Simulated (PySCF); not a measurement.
NMR problem set

- GFN2-xTB structure
- PBE0/pcSseg-1 with gauge-including orbitals
- program: PySCF
- one computed conformer, non-relativistic Hamiltonian, rapidly exchanging positions averaged, no solvent

Scale: ¹H (σref 31.72) and ¹³C (σref 186.93) vs TMS (reference shieldings calculated alike). Splittings of carbon signals by F and P are missing where no couplings were computed. Where no couplings were computed, multiplicities follow the n + 1 count of equivalent neighbours, and m marks all less simple cases (inequivalent or close neighbours, rings, F or P nearby). Shifts are as computed. Against solution values, carbons near 30 ppm lie about +3 ppm off and those near 130 ppm about +5 ppm; carbons on Cl a further +6 ppm. Of 1211 compounds with measured shifts, 218 miss one by over three times the rms of a fit or turn the order of signals round; such compounds aren't used in these exercises. Carbons bonded to Cl come out too deshielded. OH and NH positions are gas-phase values without hydrogen bonding to other molecules.

Question: C4H8O4. ¹H NMR (400 MHz, computed): δ 5.42 (s, 2H), 3.88 (s, 3H), 3.67 (s, 3H). ¹³C{¹H} NMR (computed): δ 161.0 (C), 99.1 (CH2), 59.3 (CH3), 56.1 (CH3). Give a structure.

Answer: SMILES O(C(OCOC)=O)C. The formula gives 1 degree of unsaturation (no ring in the answer). 4 carbon signals for 4 carbons: no two carbons are equivalent. Carbon types of the structure: 1 × C, 1 × CH2, 2 × CH3, which accounts for all hydrogens. δC 161.0: carbonate carbon; lone-pair donation from the attached heteroatom keeps it upfield of a ketone carbonyl. δC 99.1: sp3 carbon bearing two oxygens; 2 electronegative neighbours deshield it. δH 5.42: hydrogen on an sp3 carbon bearing two oxygens; its carbon carries O, which withdraws density. δH 3.88, 3.67: hydrogen on a methyl carbon bonded to O; its carbon carries O, an electronegative neighbour.

The shifts were computed for this structure.

Question: C4H12N2OSi2. ¹H NMR (400 MHz, computed): δ 5.12 (s, 1H), 0.78 (br s, 2H), 0.28 (s, 9H). ¹³C{¹H} NMR (computed): δ 127.5 (C), 2.6 (CH3). Give a structure.

Answer: SMILES [Si@@H](O[Si](C)(C)C)(N)C#N. Rings plus π bonds: 2 (no ring in the answer). 2 carbon signals for 4 carbons: some carbons are equivalent by symmetry or fast rotation. Carbon types of the structure: 1 × C, 3 × CH3, leaving 3 H on heteroatoms. δC 127.5: nitrile carbon; C≡N carbons fall here, among the sp2 signals but without a proton. δC 2.6: methyl carbon bonded to Si; an electropositive neighbour leaves it electron-rich and shielded. δH 0.78: hydrogen on a nitrogen bonded to Si; exchangeable; this is the value without hydrogen bonding to other molecules. δH 0.28: hydrogen on a methyl carbon bonded to Si; an electropositive neighbour shields it, as in TMS itself.

This is the structure that produced the data.

Question: C4H4ClF3O. ¹H NMR (400 MHz, computed): δ 3.08 (t, 2H), 2.46 (m, 2H). ¹³C{¹H} NMR (computed): δ 183.7 (C), 135.0 (C), 42.8 (CH2), 33.3 (CH2). What is it?

Answer: SMILES O=C(Cl)CCC(F)(F)F. The formula gives 1 degree of unsaturation (no ring in the answer). 4 carbon signals for 4 carbons: no two carbons are equivalent. Carbon types of the structure: 2 × C, 2 × CH2, which accounts for all hydrogens. δC 183.7: carbonyl carbon. δC 135.0: CF3 carbon; 3 electronegative neighbours deshield it. δC 33.3: sp3 CH2; saturated and bonded to C and H only. δH 3.08: hydrogen on an sp3 CH2 α to a carbonyl; α to C=O.

The data come from this structure; uniqueness wasn't tested.

Time and hardware: 3 timed runs behind this (PBE0/pcSseg-1 NMR shielding; inputs of 13 to 21 atoms) took 26 s to 3.1 min of wall time each, on one thread of Arm Neoverse V1 or Intel Xeon at 2.5 GHz (where recorded). Some hosts were shared, so the times are rough.
